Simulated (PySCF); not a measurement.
All of these have the formula C5H6SSi. Theory: TDDFT B3LYP/def2-SVPD, vertical, gas phase, core orbitals frozen in the response in PySCF 2.14.0, density-fitted response routines. Geometries: GFN2-xTB; one conformer of each isolated species. Triplets are in the Tamm–Dancoff approximation.

A. `CS[SiH2]C#CC#C`
B. `C1[SiH2]SC(C#C)=C1`
C. `C#C[SiH](C#C)SC`
D. `C#CC1=C[SiH2]CS1`

Lowest singlet levels (six at most, fewer where fewer were computed) with oscillator strengths:

1. 303 nm (f 0.092); 260 nm (f 0.000); 242 nm (f 0.000); 234 nm (f 0.008); 230 nm (f 0.002); 227 nm (f 0.197); T1 2.84 eV
2. 296 nm (f 0.020); 284 nm (f 0.007); 279 nm (f 0.001); 270 nm (f 0.002); 264 nm (f 0.002); 218 nm (f 0.000); T1 3.59 eV
3. 271 nm (f 0.082); 265 nm (f 0.000); 249 nm (f 0.004); 228 nm (f 0.001); 228 nm (f 0.000); 219 nm (f 0.112); T1 3.09 eV
4. 267 nm (f 0.016); 239 nm (f 0.005); 217 nm (f 0.001); 215 nm (f 0.001); 215 nm (f 0.005); 207 nm (f 0.002); T1 4.37 eV

Question: Which spectrum belongs to which structure?

Answer: 1 = D, 2 = A, 3 = B, 4 = C.
- A: S1 at 4.19 eV, HOMO→LUMO (89%); Löwdin shares by element: HOMO sulfur 71%, carbon 10% or more, silicon 7%; LUMO carbon 72% or more (atoms not listed hold the other 28%); HOMO -6.68 and LUMO -1.68 eV.
- B: S1 at 4.57 eV, HOMO→LUMO (93%); Löwdin shares by element: HOMO carbon 44% or more, sulfur 38% (atoms not listed hold the other 19%); LUMO carbon 75% or more (atoms not listed hold the other 25%); HOMO -6.10 and LUMO -1.11 eV; point group Cs, 2 of its 6 listed states under f = 0.0005.
- C: S1 at 4.64 eV, HOMO→LUMO (98%); Löwdin shares by element: HOMO sulfur 72%, carbon 10% or more, silicon 6%; LUMO carbon 28% or more, silicon 19%, sulfur 14% (atoms not listed hold the other 39%); HOMO -6.67 and LUMO -1.09 eV; point group Cs.
- D: S1 at 4.09 eV, HOMO→LUMO (96%); Löwdin shares by element: HOMO sulfur 45%, carbon 41% or more; LUMO carbon 73% or more (atoms not listed hold the other 27%); HOMO -6.10 and LUMO -1.54 eV; point group Cs, 2 of its 6 listed states under f = 0.0005.
B and C have S1 within 0.07 eV of each other; their strongest listed levels stand at 5.66 eV (f 0.112) and 4.64 eV (f 0.016).
A and D have S1 within 0.10 eV of each other; their strongest listed levels stand at 4.19 eV (f 0.020) and 5.46 eV (f 0.197).

Cost: 4 timed runs behind this (TDDFT B3LYP/def2-SVPD; inputs of 13 atoms) took 29 to 56 s of wall time each, on one thread of Arm Neoverse N1 or Arm Neoverse V2. The hosts were shared with other jobs, which can slow a run.
